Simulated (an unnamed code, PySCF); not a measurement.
Breaking the Sn1–H4 bond in BrFH2Sn (SMILES [F][SnH2][Br]) (multiplicity 1 held, fragments rigid). Energies count from the point at 1.700 Å.
Geometry at that point (charge 0, multiplicity 1):
```xyz
5

Sn    -0.821    -0.254     0.041
F     -1.533     1.436    -0.555
Br     1.642     0.046     0.070
H     -1.242    -1.377    -1.163
H     -1.388    -0.454     1.631
```

```
level                                     energy at R = 5.438 Å (kJ/mol)  cost
----------------------------------------  ------------------------------  ----
R-HF/3-21G                                                         715.7     -
U-HF/LANL2DZ                                                       240.9     -
U-HF/def2-TZVPP                                                    244.3     -
U-PBE/def2-TZVPP                                                   292.2     -
R-r2SCAN/def2-TZVPP                                                452.7    ×2
R-B3LYP/LANL2DZ                                                    491.0     -
R-B3LYP/def2-TZVPP                                                 464.6  ×0.9
U-B3LYP/def2-TZVPP                                                 304.3     -
R-wB97X-V/def2-TZVPP                                               618.1    ×2
U-wB97X-V/def2-TZVPP                                               321.5     -
R-MP2/def2-TZVPP                                                   402.6     -
U-MP2/def2-TZVPP                                                   307.0     -
R-SCS-MP2/def2-TZVPP                                               357.3     -
U-SCS-MP2/def2-TZVPP                                               319.3     -
U-CCSD/def2-TZVPP                                                  319.4     -
R-CCSD(T)/def2-TZVPP                                               285.0    ×9
U-CCSD(T)/def2-TZVPP                                               319.0     -
FIC-NEVPT4(SD) on CASSCF(2,2)/def2-TZVPP                           319.0     -
FIC-MRCISD on CASSCF(2,2)/def2-TZVPP                               317.7     -
FIC-MRCISD+Q on CASSCF(2,2)/def2-TZVPP                             322.7     -
```

The rows run from 240.9 (U-HF/LANL2DZ) to 715.7 kJ/mol (R-HF/3-21G). The 3 U-functionals in def2-TZVPP without D3 or D4 span 29.3, from U-PBE to U-wB97X-V. The R-CCSD(T) value, 285.0 kJ/mol, falls below U-CCSD(T) (319.0) and the multireference rows (317.7 to 322.7) because coupled cluster on a closed-shell reference breaks down at so long a bond: it is a failure of the method, not the bond's true energy.

R- and RO- levels are restricted; in cc, def2 and unpolarised 6-31G sets they are followed outwards from rest. U- levels take the lowest unrestricted solution at each point, which mixes spins at long bonds. Active spaces are followed from a long bond inwards. Curves can end on different states.

Cores are frozen in the correlated methods. Filled d and f shells under p-block atoms count as core. Rows in 3-21G, LANL2DZ carry no dispersion term and start afresh at each structure; the Pople sets are all-electron and without relativity. LANL2DZ brings its own core potentials from Na on.

Doubts at one or more of the structures used: a restricted determinant that unrestricted orbitals would lower (R-HF/3-21G, R-r2SCAN/def2-TZVPP, R-B3LYP/def2-TZVPP, R-wB97X-V/def2-TZVPP, R-MP2/def2-TZVPP, R-SCS-MP2/def2-TZVPP, R-CCSD(T)/def2-TZVPP); a spin-contaminated determinant (U-HF/LANL2DZ, U-HF/def2-TZVPP, U-PBE/def2-TZVPP, U-B3LYP/def2-TZVPP, U-wB97X-V/def2-TZVPP, U-MP2/def2-TZVPP, U-SCS-MP2/def2-TZVPP, U-CCSD/def2-TZVPP, U-CCSD(T)/def2-TZVPP); other coupled-cluster roots lie near (R-CCSD(T)/def2-TZVPP).

Run with the unnamed code (Gaussian basis) for Hartree–Fock, density functionals and correlated methods; PySCF for 3-21G rows, LANL2DZ rows. Each number belongs to the level named beside it. In def2 rows elements past Kr take small-core potentials, without spin–orbit coupling.

Costs are rough ratios of core time to R-PBE/def2-TZVPP (about 6 s over the structures, on one shared machine); a dash marks a level with no comparable run of its own.

The unnamed code is an electronic-structure program.
